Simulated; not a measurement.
`C[O][Al]([OH])[Cl]` + HBr → `[OH][Al]([Cl])[Br]` + CH₃OH  (ligand exchange at the Al–O bond)

Isolated molecules relaxed with PBE0-D4/def2-TZVP; ΔE leaves out vibrations. CCSD(T)/CBS adds triple-zeta CCSD(T) − MP2 to the extrapolated MP2 energy (def2 sets, frozen cores). This one scheme is used for every species. Functionals use def2-TZVPP. For Br outer-core shells are correlated without core-valence functions, which leaves a few kJ/mol of doubt a bond. Scalar relativity is left out up to krypton. Each species was taken in one conformer, which may not be the lowest.

`C[O][Al]([OH])[Cl]`:

Z-matrix (Å, degrees):
```
C
O 1 1.399
H 1 1.094 2 109.8
H 1 1.096 2 112.5 3 120.6
H 1 1.094 2 109.8 3 -118.7
Al 2 1.667 1 135.7 3 -120.3
Cl 6 2.092 2 120.2 1 -0.1
O 6 1.681 2 118.8 1 179.9
H 8 0.956 6 122.4 2 -179.9
```

HBr:

```xyz
2

Br    0.676    0.034    0.214
H    -0.676   -0.034   -0.214
```

`[OH][Al]([Cl])[Br]`:

Cartesian coordinates in Å:
```
O -0.992 -0.472 0.777
Al 0.105 0.089 -0.362
Cl -0.482 0.153 -2.347
Br 2.159 0.758 0.223
H -0.790 -0.529 1.709
```

CH₃OH:

```xyz
6

C    -0.089    0.321    0.127
O     0.397   -1.001    0.169
H    -0.021    0.719    1.140
H    -1.138    0.371   -0.189
H     0.507    0.964   -0.532
H     0.345   -1.373   -0.714
```

**Question.** Is it downhill or uphill in electronic energy at CCSD(T)/CBS, and by how much? (Best estimate.)

**Answer.** The program gave: Downhill: ΔE = -28.0 kJ/mol.

**Question.** What do these levels give: r2SCANh-D4, PBE-QIDH, BHLYP, MP2/def2-SVP, MP2/def2-TZVPP, SCS-MP2/def2-TZVPP? (An estimate is asked.)

**Answer.** The calculation gave: r2SCANh-D4 -27.2, PBE-QIDH -31.1, BHLYP -23.6, MP2/def2-SVP -22.9, MP2/def2-TZVPP -25.4, SCS-MP2/def2-TZVPP -22.5 kJ/mol.

Largest T1 diagnostic among the species: 0.011.

At CCSD(T), def2-SVP lies +7.5 kJ/mol from the extrapolated value and def2-TZVPP +5.1 kJ/mol. In def2-TZVPP, CCSD(T) changes the Hartree–Fock value by +6.1 kJ/mol (the triples alone add −0.2 kJ/mol) and MP2 changes it by +3.6 kJ/mol.

Wall-clock times of runs on species here (2 to 9 atoms): CCSD(T)/def2-SVP single point (4 runs), 0.45 to 6 s each; PBE0-D4/def2-TZVPP single point (4 runs), 0.5 to 6 s each; r2SCANh-D4/def2-TZVPP single point (4 runs), 0.85 to 12 s each; PBE0-D4/def2-TZVP relaxation (4 runs), 2.5 to 52 s each; CCSD(T)/def2-TZVPP single point (4 runs), 0.89 s to 1.9 min each; PBE0-D4/def2-TZVP vibrational analysis (4 runs), 3.5 s to 2.7 min each. They ran on 2 to 4 threads of AMD EPYC 7R13 or Intel Xeon at 2.6 GHz (where recorded). Some hosts were shared with other jobs. The program was a development build.
